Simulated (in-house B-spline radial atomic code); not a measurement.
## One electron outside the [He] 2s2 2p6 core: Mt⁹⁸⁺

Computed with a B-spline radial code for spherical atoms, no-pair Dirac-Coulomb Hamiltonian, finite nucleus. Rungs: frozen-core Dirac-Hartree-Fock (DHF); Brueckner orbitals from the second-order correlation potential; the same with the Coulomb interaction screened by the core and the hole-particle interaction summed; Breit and QED terms from differences of relaxed Dirac-Fock atoms, where computed. Partial waves beyond l = 6 are extrapolated. The tables show a selection of states; those near core-excited levels, with erratic corrections or far from their DHF start are never shown.

Removal energies (eV):

```json
{"state": "3s1/2", "DHF": "18952.2", "second order": "18953.5", "screened": "18953.5", "Breit + QED": "-52.8", "final": "18900.7"}
{"state": "3p1/2", "DHF": "18655.7", "second order": "18657.5", "screened": "18657.5", "Breit + QED": "-54.2", "final": "18603.3"}
{"state": "3p3/2", "DHF": "15989.2", "second order": "15990.3", "screened": "15990.3", "Breit + QED": "-24.1", "final": "15966.1"}
{"state": "3d3/2", "DHF": "15678.3", "second order": "15679.8", "screened": "15679.8", "Breit + QED": "-17.6", "final": "15662.1"}
{"state": "3d5/2", "DHF": "15173.7", "second order": "15174.7", "screened": "15174.7", "Breit + QED": "-9.33", "final": "15165.4"}
{"state": "4s1/2", "DHF": "10098.4", "second order": "?", "screened": "?", "Breit + QED": "?", "final": "?"}
{"state": "4p1/2", "DHF": "9979.12", "second order": "9979.91", "screened": "9979.9", "Breit + QED": "-20.5", "final": "9959.37"}
{"state": "4p3/2", "DHF": "8894.16", "second order": "8894.67", "screened": "8894.67", "Breit + QED": "-9.8", "final": "8884.86"}
{"state": "4d3/2", "DHF": "8776.24", "second order": "8776.79", "screened": "8776.79", "Breit + QED": "-6.91", "final": "8769.88"}
{"state": "4d5/2", "DHF": "8558.26", "second order": "8558.64", "screened": "8558.64", "Breit + QED": "-3.56", "final": "8555.08"}
{"state": "4f5/2", "DHF": "8503.43", "second order": "8503.77", "screened": "8503.77", "Breit + QED": "-", "final": "-"}
{"state": "4f7/2", "DHF": "8408.52", "second order": "?", "screened": "?", "Breit + QED": "?", "final": "?"}
{"state": "5s1/2", "DHF": "6240.03", "second order": "6240.29", "screened": "6240.29", "Breit + QED": "-", "final": "-"}
{"state": "5p1/2", "DHF": "6181.36", "second order": "6181.73", "screened": "6181.72", "Breit + QED": "-", "final": "-"}
```

Task: What does correlation do to 4f7/2?

Result: It adds 0.2939 eV to the removal energy in second order and 0.295 eV with screening, giving 8408.82 eV before Breit and QED terms, which weren't computed for this state.

Task: What does correlation do to 4s1/2?

Result: It adds 0.5835 eV to the removal energy in second order and 0.5769 eV with screening; Breit and QED add -20.2 eV, for a final 10078.8 eV.

Task: How does the lowest state compare with the NIST ionisation energy?

Result: 3s1/2 is bound by 18900.7 eV, without recoil; NIST lists 18900 ± 500 eV (tabulated theory), a difference of +0.74 eV.

Electric-dipole lines from 3s1/2 (reduced matrix elements in atomic units, length form, static core polarisation, sign of DHF taken positive):

| upper | DHF | + core polarisation | + Brueckner | λ (nm) | A (s⁻¹) |
| --- | --- | --- | --- | --- | --- |
| 3p1/2 | 0.08061 | 0.08013 | 0.08013 | 4.1688 | 8.98e+10 |

Magnetic hyperfine constants per unit nuclear g factor (MHz, nucleus as a uniformly magnetised ball; they apply to isotopes with nuclear spin):

```
state        DHF  + core polarisation  + Brueckner
3s1/2   5.74e+07            5.838e+07     5.84e+07
3p1/2  2.406e+07            2.445e+07    2.446e+07
3p3/2     899000               898000       898300
4s1/2  2.282e+07            2.317e+07    2.318e+07
4p1/2  9.794e+06            9.926e+06    9.929e+06
4p3/2     381500               377600       377700
```

The run behind this took 38 s of wall time on one thread (processor not recorded).
